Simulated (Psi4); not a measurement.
thiophene (C$_{4}$H$_{4}$S), singlet, geometry from GFN2-xTB.

Input for Psi4:
```
memory 2 GB

molecule {
0 1
  S     0.00863827   -0.00734061    1.19288588
  C     0.00298819    1.22583323   -0.00509457
  C    -0.00317090   -1.22567797   -0.02013572
  C    -0.00738740    0.71507349   -1.26119565
  C    -0.01094132   -0.69949816   -1.26987470
  H     0.00773103    2.25348024    0.29900803
  H    -0.00360091   -2.25698993    0.27133421
  H    -0.01235842    1.31824779   -2.15134971
  H    -0.01891549   -1.29167192   -2.16736278
}

set basis 6-31g*

energy('lccd')
print_variables()
```

Question: What number of basis functions does LCCD/6-31G* run with Psi4 give?

Answer: 87

Question: What MP2/6-31G* correlation energy does the LCCD run print along the way?

Answer: -0.6653 Eh

Question: Give the total energy at the level LCCD/6-31G*.

Answer: -552.0048 Eh
